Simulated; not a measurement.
Reactions of CH$_{7}$ClO$_{2}$Si$_{2}$ (`CO[SiH](Cl)O[SiH3]`).

Computed with an electronic-structure code on PBE0-D4/def2-TZVP structures; ΔE is electronic, products minus reactants. CCSD(T)/CBS is the MP2 limit (def2-TZVPP, def2-QZVPP) plus CCSD(T) − MP2 in def2-TZVPP, frozen cores. This one scheme is used for every species, atoms too. DFT in def2-TZVPP. Open shells (•) are unrestricted, without spin–orbit coupling. Spin–orbit coupling would lower the free atoms: a little for C, Cl, O, Si. Each species was taken in one conformer, which may not be the lowest.

```
                                                         reaction  MP2/CBS(def2) (kcal/mol)  ωB97M-V (kcal/mol)  PBE-D4 (kcal/mol)  B2PLYP (kcal/mol)  CCSD(T)/CBS(def2) (kcal/mol)
`CO[SiH](Cl)O[SiH3]` + `CB(C)N` → `CB(C)N[SiH3]` + `CO[SiH](O)Cl`                      15.4                15.2               13.8               16.3                          15.5
         `CO[SiH](Cl)O[SiH3]` + BH₃ → `B[SiH](Cl)O[SiH3]` + CH₃OH                      35.2                33.9               27.8               33.7                          33.3
            `CO[SiH](Cl)O[SiH3]` → C• + Cl• + 7 H• + 2 O• + 2 Si•                    1167.7              1146.9             1145.4             1128.7                        1147.6
                      `CO[SiH](Cl)O[SiH3]` → `CO[Si]Cl` + silanol                      67.0                60.9               56.8               60.8                          63.8
             `CO[SiH](Cl)O[SiH3]` → `CO[SiH]([O])Cl`• + `[SiH3]`•                     148.0               136.2              126.9              133.0                         138.8
         `CO[SiH](Cl)O[SiH3]` + CH₃OH → `CO[SiH](Cl)OC` + silanol                       5.0                 4.8                4.4                4.8                           5.3
           `CO[SiH](Cl)O[SiH3]` + H₂O → `CO[SiH](O)O[SiH3]` + HCl                       0.7                -1.0                0.5               -1.8                          -0.5
         `CO[SiH](Cl)O[SiH3]` + NH₃ → `N[SiH](Cl)O[SiH3]` + CH₃OH                      11.9                11.5               10.6               11.8                          11.8
           `CO[SiH](Cl)O[SiH3]` + H–F → `CO[SiH](F)O[SiH3]` + HCl                      -9.7               -11.8               -9.7              -13.1                         -11.3
                     `CO[SiH](Cl)O[SiH3]` → `CO[Si](O)([SiH3])Cl`                      27.8                26.3               18.9               27.2                          26.2
```

Largest T1 diagnostic: 0.015, for `[SiH3]`•.

Wall-clock times of runs on species here (2 to 15 atoms): PBE-D4/def2-TZVPP single point (20 runs), 0.2 to 23 s each on 2 to 4 threads, plus one NVIDIA H100 GPU for 6 of the runs; CCSD(T)/def2-QZVPP single point (7 runs), 0.75 to 87 s each on 2 threads; wB97M-V/def2-TZVPP single point (20 runs), 0.55 to 56 s each on 2 to 4 threads, plus one NVIDIA H100 GPU for 6 of the runs; PBE0-D4/def2-TZVP relaxation (20 runs), 0.65 s to 2.2 min each on 2 to 4 threads, plus one NVIDIA H100 GPU for 8 of the runs. They ran on AMD EPYC 7R13 or Arm Neoverse V2 (where recorded). Some hosts and some GPUs were shared with other jobs. The program was a development build.
